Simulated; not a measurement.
Values are calculated unless marked as measured or tabulated.
Mg+, 11 electrons, occupied as [He] 2s2 2p(1/2: 2, 3/2: 3) 3s2 (not the ground configuration). Level of theory: Dirac Kohn-Sham, BLYP, spin-unpolarised, spherical densities, finite nucleus; Fermi nuclear charge, rms radius 3.057 fm (a radial shooting solver on a logarithmic mesh with Libxc functionals).

Normalised radial functions P(r) = r R(r) (large component), r in bohr:

r          2p1/2   2p3/2    3s1/2
0.007604  0.0033  0.0031   0.0433
0.01099   0.0067  0.0064   0.0599
0.01575   0.0132  0.0127   0.0807
0.02257   0.0258  0.0251   0.1060
0.03235   0.0496  0.0486   0.1336
0.04637   0.0935  0.0920   0.1581
0.06646   0.1706  0.1685   0.1690
0.09603   0.3012  0.2984   0.1487
0.1376    0.4936  0.4900   0.0791
0.1973    0.7441  0.7402  -0.0474
0.2828    1.0049  1.0014  -0.2050
0.4053    1.1762  1.1740  -0.3165
0.5856    1.1398  1.1397  -0.2721
0.8394    0.8721  0.8738  -0.0194
1.203     0.4953  0.4975   0.3563
1.724     0.1901  0.1916   0.6466
2.472     0.0428  0.0433   0.6606
3.571     0.0042  0.0043   0.4070
5.119     0.0001  0.0002   0.1425
7.337     0.0000  0.0000   0.0233

2p1/2: eigenvalue -71.405 eV, 0 radial nodes, <r> = 0.647 bohr, 90 % of the charge inside 1.09 bohr. 2p3/2: eigenvalue -71.085 eV, 0 radial nodes, <r> = 0.649 bohr, 90 % of the charge inside 1.10 bohr. 3s1/2: eigenvalue -14.092 eV, 2 radial nodes at r = 0.175, 0.857 bohr, <r> = 2.48 bohr, 90 % of the charge inside 3.74 bohr.

The calculation behind this needed 0.05 s of wall time on one thread (processor not recorded).
